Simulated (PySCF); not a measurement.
Several molecules and their computed UV-vis stick spectra, shuffled. Theory: PySCF, TDDFT B3LYP/def2-SVPD, vertical, gas phase, core orbitals frozen in the response. Geometries: GFN2-xTB; one conformer of each isolated species. Triplets are in the Tamm–Dancoff approximation.

A. `S(CC)C=C`
B. `C/C=C(\[SiH3])C(=O)Cl`
C. `Cc1cccccc1=O`
D. `CC1CSC1`

Lowest singlet levels (six at most, fewer where fewer were computed) with oscillator strengths:

1. 5.29 eV (f 0.006); 5.48 eV (f 0.181); 5.76 eV (f 0.011); 6.06 eV (f 0.019); 6.43 eV (f 0.021); 6.70 eV (f 0.010); T1 3.88 eV
2. 4.55 eV (f 0.000); 5.55 eV (f 0.000); 5.66 eV (f 0.030); 6.09 eV (f 0.029); 6.81 eV (f 0.005); 6.83 eV (f 0.003); T1 4.12 eV
3. 4.39 eV (f 0.003); 5.15 eV (f 0.061); 5.59 eV (f 0.057); 5.82 eV (f 0.113); 6.02 eV (f 0.031); 6.63 eV (f 0.007); T1 3.56 eV
4. 3.48 eV (f 0.000); 3.73 eV (f 0.000); 3.83 eV (f 0.093); 4.49 eV (f 0.070); 5.97 eV (f 0.396); 6.02 eV (f 0.000); T1 2.45 eV

Question: Match each spectrum to its molecule.

Answer: 1 = A, 2 = D, 3 = B, 4 = C.
- A: S1 at 5.29 eV, HOMO→LUMO+1 (89%); Löwdin shares by element: HOMO sulfur 48%, carbon 43% or more; LUMO carbon 62% or more, sulfur 12%, hydrogen 6% or more (atoms not listed hold the other 19%); HOMO -6.01 and LUMO -0.10 eV.
- B: S1 at 4.39 eV, HOMO-1→LUMO (54%), HOMO→LUMO (42%); Löwdin shares by element: HOMO carbon 37% or more, chlorine 23%, oxygen 22% (atoms not listed hold the other 18%); LUMO carbon 61% or more, oxygen 19% (atoms not listed hold the other 19%); HOMO -7.95 and LUMO -2.33 eV.
- C: S1 at 3.48 eV, HOMO-1→LUMO (100%); Löwdin shares by element: HOMO carbon 40% or more, oxygen 21% (atoms not listed hold the other 40%); LUMO carbon 66% or more (atoms not listed hold the other 34%); HOMO -6.63 and LUMO -2.42 eV; point group Cs, 3 of its 6 listed states under f = 0.0005.
- D: S1 at 4.55 eV, HOMO→LUMO (98%); Löwdin shares by element: HOMO sulfur 71%, carbon 19% or more; LUMO sulfur 60%, carbon 23% or more (atoms not listed hold the other 17%); HOMO -6.03 and LUMO -0.13 eV; point group Cs, 2 of its 6 listed states under f = 0.0005.

Cost: 4 timed runs behind this (TDDFT B3LYP/def2-SVPD; inputs of 13 to 17 atoms) needed 18 s to 2.1 min of wall time each, on one thread of Arm Neoverse N1 (where recorded). Some hosts were shared, so the times are rough.
